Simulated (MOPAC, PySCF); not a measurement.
C9H9NSSi, SMILES `c1(cc([SiH3])cc2ncccc12)S` (C–C–S–H torsion 0°), neutral singlet in the gas phase. 

Cartesian coordinates (Å):
SMILES: [SiH3]c1cc(c2c(nccc2)c1)S
```xyz
21

Si     3.5801    -0.4918    -0.1720
C      1.7217    -0.1928    -0.0125
C      1.2092     0.5367     1.1022
C     -0.1545     0.7774     1.2570
S     -0.8194     1.6837     2.6362
C     -1.0784     0.2817     0.2731
C     -2.4859     0.4744     0.3402
C     -3.2939    -0.0433    -0.6593
C     -2.6833    -0.7559    -1.7281
N     -1.3797    -0.9592    -1.8318
C     -0.5655    -0.4567    -0.8561
C      0.8378    -0.6787    -0.9731
H      3.8526    -1.2643    -1.4317
H      4.0947    -1.2667     1.0130
H      4.3236     0.8177    -0.2143
H      1.9080     0.9217     1.8630
H      0.3817     1.9161     3.2314
H     -2.9244     1.0316     1.1829
H     -4.3855     0.0893    -0.6350
H     -3.3144    -1.1752    -2.5337
H      1.1767    -1.2467    -1.8519
```
Charge 0, multiplicity 1.

All levels are single points at this geometry (PBE-D3(BJ)/def2-SVP); Pople sets use spherical d functions. Orbital energies aren't observables, and empty levels follow the basis.

M06-2X/6-31G* in PySCF gives dipole (D) = 1.49.

Problem. Estimate the dipole (D) from each of these levels: PBE-D3(BJ)/def2-TZVP in PySCF; B3LYP/LANL2DZ in PySCF; PBE/6-31G* in PySCF; SVWN5/6-31G* in PySCF; PM7 in MOPAC.

Solution. 
```csv
level,dipole (D)
PBE-D3(BJ)/def2-TZVP in PySCF,1.82
B3LYP/LANL2DZ in PySCF,1.91
PBE/6-31G* in PySCF,1.62
SVWN5/6-31G* in PySCF,1.67
PM7 in MOPAC,1.73
```
